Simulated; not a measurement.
# Molecular dynamics of GeH₂OS

Input:

```yaml
crystal:
  periodic: [false, false, false]
  atoms:
    - { symbol: O, position_ang: [-1.734591, -0.892711, -0.170794] }
    - { symbol: Ge, position_ang: [-0.320028, -0.10679, 0.363719] }
    - { symbol: S, position_ang: [0.947533, 1.039229, -1.128016] }
    - { symbol: H, position_ang: [-0.722736, -1.4603, 1.087672] }
    - { symbol: H, position_ang: [1.879822, 1.346973, -0.19398] }
basis:
  gaussian: { orbitals: def2-SVP }
hamiltonian:
  xc: b3lyp
md:
  timestep: 0.5
  n_steps: 200
  ensemble: nve
  temperature: 100.0
  initial_velocities: maxwell_boltzmann
  seed: 5751
```

Launched with:

```bash
$ dft run input.yaml --threads 1 --pin off --max-ram 2048MiB --backend cpu --events-out ev --progress --plain --runs-dir out
```

It starts at the highest image of a converged band. Of that band: The profile has 2 maxima (images 2, 7) with wells between them (image 4): this band takes more than one step, which may be the mechanism or a detour left from its start path. Neighbouring images differ by up to 1.6 eV, so the band resolves the path poorly. A vibrational analysis at the climbing image gives one clearly imaginary mode, 1309i cm⁻¹: a first-order saddle point.

Output, in part (one step line in 7, the closing report, with atoms numbered from 0):

```
md step     0: t =     0.00 fs  T =   100.0 K  F+E_penalty+E_count = -69420.49766255 eV  E_kin = 0.038778 eV  conserved = -69420.45888456 eV  (31 SCF iters)
md step     7: t =     3.50 fs  T =   120.6 K  F+E_penalty+E_count = -69420.50559587 eV  E_kin = 0.046780 eV  conserved = -69420.45881607 eV  (28 SCF iters)
md step    14: t =     7.00 fs  T =   305.4 K  F+E_penalty+E_count = -69420.57712165 eV  E_kin = 0.118446 eV  conserved = -69420.45867523 eV  (31 SCF iters)
md step    21: t =    10.50 fs  T =   975.0 K  F+E_penalty+E_count = -69420.83662048 eV  E_kin = 0.378068 eV  conserved = -69420.45855230 eV  (34 SCF iters)
md step    28: t =    14.00 fs  T =  2379.9 K  F+E_penalty+E_count = -69421.38209252 eV  E_kin = 0.922880 eV  conserved = -69420.45921260 eV  (34 SCF iters)
md step    35: t =    17.50 fs  T =  3687.8 K  F+E_penalty+E_count = -69421.89006462 eV  E_kin = 1.430048 eV  conserved = -69420.46001641 eV  (30 SCF iters)
md step    42: t =    21.00 fs  T =  3851.4 K  F+E_penalty+E_count = -69421.95343020 eV  E_kin = 1.493507 eV  conserved = -69420.45992288 eV  (27 SCF iters)
md step    49: t =    24.50 fs  T =  3126.0 K  F+E_penalty+E_count = -69421.67165102 eV  E_kin = 1.212187 eV  conserved = -69420.45946404 eV  (26 SCF iters)
md step    56: t =    28.00 fs  T =  2380.3 K  F+E_penalty+E_count = -69421.38210174 eV  E_kin = 0.923015 eV  conserved = -69420.45908699 eV  (26 SCF iters)
md step    63: t =    31.50 fs  T =  2159.9 K  F+E_penalty+E_count = -69421.29657908 eV  E_kin = 0.837566 eV  conserved = -69420.45901332 eV  (28 SCF iters)
md step    70: t =    35.00 fs  T =  2581.6 K  F+E_penalty+E_count = -69421.46011792 eV  E_kin = 1.001096 eV  conserved = -69420.45902178 eV  (28 SCF iters)
md step    77: t =    38.50 fs  T =  3007.2 K  F+E_penalty+E_count = -69421.62632699 eV  E_kin = 1.166122 eV  conserved = -69420.46020546 eV  (30 SCF iters)
md step    84: t =    42.00 fs  T =  2211.9 K  F+E_penalty+E_count = -69421.31688595 eV  E_kin = 0.857724 eV  conserved = -69420.45916147 eV  (31 SCF iters)
md step    91: t =    45.50 fs  T =  1729.1 K  F+E_penalty+E_count = -69421.12943851 eV  E_kin = 0.670509 eV  conserved = -69420.45892954 eV  (30 SCF iters)
md step    98: t =    49.00 fs  T =  1967.3 K  F+E_penalty+E_count = -69421.22273573 eV  E_kin = 0.762866 eV  conserved = -69420.45986986 eV  (31 SCF iters)
md step   105: t =    52.50 fs  T =  1502.8 K  F+E_penalty+E_count = -69421.04140363 eV  E_kin = 0.582741 eV  conserved = -69420.45866245 eV  (30 SCF iters)
md step   112: t =    56.00 fs  T =  1937.1 K  F+E_penalty+E_count = -69421.21100887 eV  E_kin = 0.751163 eV  conserved = -69420.45984558 eV  (29 SCF iters)
md step   119: t =    59.50 fs  T =  2413.6 K  F+E_penalty+E_count = -69421.39546299 eV  E_kin = 0.935935 eV  conserved = -69420.45952838 eV  (31 SCF iters)
md step   126: t =    63.00 fs  T =  2636.3 K  F+E_penalty+E_count = -69421.48144500 eV  E_kin = 1.022302 eV  conserved = -69420.45914318 eV  (29 SCF iters)
md step   133: t =    66.50 fs  T =  3451.1 K  F+E_penalty+E_count = -69421.79785698 eV  E_kin = 1.338287 eV  conserved = -69420.45957047 eV  (27 SCF iters)
md step   140: t =    70.00 fs  T =  4045.2 K  F+E_penalty+E_count = -69422.02916256 eV  E_kin = 1.568666 eV  conserved = -69420.46049621 eV  (27 SCF iters)
md step   147: t =    73.50 fs  T =  2991.2 K  F+E_penalty+E_count = -69421.61925536 eV  E_kin = 1.159912 eV  conserved = -69420.45934313 eV  (26 SCF iters)
md step   154: t =    77.00 fs  T =  1508.0 K  F+E_penalty+E_count = -69421.04352379 eV  E_kin = 0.584778 eV  conserved = -69420.45874589 eV  (28 SCF iters)
md step   161: t =    80.50 fs  T =   867.2 K  F+E_penalty+E_count = -69420.79495757 eV  E_kin = 0.336299 eV  conserved = -69420.45865902 eV  (28 SCF iters)
md step   168: t =    84.00 fs  T =  1253.1 K  F+E_penalty+E_count = -69420.94490832 eV  E_kin = 0.485921 eV  conserved = -69420.45898719 eV  (29 SCF iters)
md step   175: t =    87.50 fs  T =  2079.6 K  F+E_penalty+E_count = -69421.26567170 eV  E_kin = 0.806438 eV  conserved = -69420.45923346 eV  (30 SCF iters)
md step   182: t =    91.00 fs  T =  2719.9 K  F+E_penalty+E_count = -69421.51444331 eV  E_kin = 1.054720 eV  conserved = -69420.45972315 eV  (29 SCF iters)
md step   189: t =    94.50 fs  T =  2645.6 K  F+E_penalty+E_count = -69421.48525070 eV  E_kin = 1.025900 eV  conserved = -69420.45935045 eV  (29 SCF iters)
md step   196: t =    98.00 fs  T =  2513.1 K  F+E_penalty+E_count = -69421.43361164 eV  E_kin = 0.974526 eV  conserved = -69420.45908526 eV  (28 SCF iters)
md step   200: t =   100.00 fs  T =  2651.1 K  F+E_penalty+E_count = -69421.48723690 eV  E_kin = 1.028030 eV  conserved = -69420.45920728 eV  (29 SCF iters)
Total energy: -69421.48743423 eV, -2551.1926076336 hartree
Atom 0 at    -1.733975    -0.756273    -0.178336 Å, force    -2.052926    -0.242718    -1.011438 eV/Å
Atom 1 at    -0.353504    -0.137099     0.361138 Å, force     1.548580    -0.933395     0.809607 eV/Å
Atom 2 at     1.001639     1.036796    -1.139853 Å, force    -0.203166    -0.571240     1.696586 eV/Å
Atom 3 at    -0.093518    -1.143839     1.712655 Å, force     0.697149     1.585110    -1.022157 eV/Å
Atom 4 at     1.932019     1.126216    -0.136841 Å, force     0.010363     0.162242    -0.472598 eV/Å
Dipole moment:     0.762056     0.310266     0.417253 e Å
```

The run went to its last step. The conserved energy stayed within 0.32 meV per atom of its start (net change -0.064 meV per atom), so the integration is sound. The system heated up, since it started high on the potential surface and ran downhill. A run of 0.1 ps of so small a system gives no equilibrium averages. The orbitals stay closed-shell, which can raise the energy where a bond breaks towards radicals; this wasn't checked here.

The step under study would form Ge2–H4 and break O1–H4. These pairs go: Ge2–H4 1.59 → 1.71 Å, O1–H4 1.71 → 2.53 Å. In the last frame they stand as after the step (other bonds may differ from the relaxed reactants and products). It ends as one piece, GeH2OS. Pairs count as bonded within 1.25 times the sum of covalent radii (0.12 Å more for H–H).

Last frame:

```xyz
5
Properties=species:S:1:pos:R:3
O -1.734 -0.756 -0.178
Ge -0.353 -0.137 0.361
S 1.002 1.037 -1.140
H -0.093 -1.144 1.713
H 1.932 1.126 -0.137
```

Run time: 6.6 min on 1 thread of Arm Neoverse V2, on a shared host, peak memory 0.14 GiB.
